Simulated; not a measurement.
The gradient vanishes at this geometry of [SH3]+.

```xyz
4

S      0.0000     0.0000     0.0000
H      1.3378     0.0000     0.0000
H     -0.6689     1.1586     0.0000
H     -0.6689    -1.1586     0.0000
```
Charge +1, spin multiplicity 1.

**Question.** Is this stationary point a minimum or a saddle point for frozen-core CCSD(T)/def2-TZVP, restricted? Give the evidence from the Hessian.

**Answer.** First-order saddle, 1125i cm⁻¹. Modes (cm⁻¹): 1125i, 1088, 1088, 2688, 2780, 2780. The lowest imaginary mode moves mainly H2, H3, H4. Stepping along it and relaxing lowers the energy by 31.5 kcal/mol: the bonds are kept, in a shape that is pyramidal, angles summing to 284° (that point against this one: sorted bond angles differing by up to 25°), and the point group is then C3v (minimum).
